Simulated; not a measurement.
Values are calculated unless marked as measured or tabulated.
Correlation energies from several functionals, in hartree. Species: Zn2+ [Ar] 3d10; Sc3+ [Ar]; Mc [Rn] 5f14 6d10 7s2 7p3; La3+ [Xe]; Tl2+ [Xe] 4f14 5d10 6s1. Level of theory: non-relativistic Kohn-Sham, exchange-only B88, spin-polarised, spherical densities, point nucleus (a radial shooting solver on a logarithmic mesh with Libxc functionals). Every spin shell is full or empty, so the densities are truly spherical. Functionals are evaluated on that one density, not self-consistently.

| functional | Zn2+ | Sc3+ | Mc | La3+ | Tl2+ |
|---|---|---|---|---|---|
| PW92 | -2.5716 | -1.5504 | -12.515 | -5.3504 | -8.3443 |
| PZ | -2.5672 | -1.5474 | -12.532 | -5.3513 | -8.3507 |
| PBEsol | -1.5527 | -0.87369 | -8.4574 | -3.3890 | -5.4955 |
| LYP | -1.3721 | -0.80267 | -6.3885 | -2.8128 | -4.3354 |
| AM05 | -2.3706 | -1.4123 | -11.882 | -4.9953 | -7.8681 |
| OP (B88) | -1.3334 | -0.78395 | -6.3036 | -2.7415 | -4.2571 |
| revTPSS | -1.3805 | -0.77284 | -7.6597 | -3.0348 | -4.9489 |
| r2SCAN | -1.3710 | -0.74485 | -7.6688 | -3.0102 | -4.9522 |
| B95 | -1.6295 | -0.90541 | -9.5371 | -3.7023 | -6.1034 |

Cost: 5 timed runs behind this needed 0.11 to 0.35 s of wall time each (median 0.2 s), on one thread (processor not recorded).
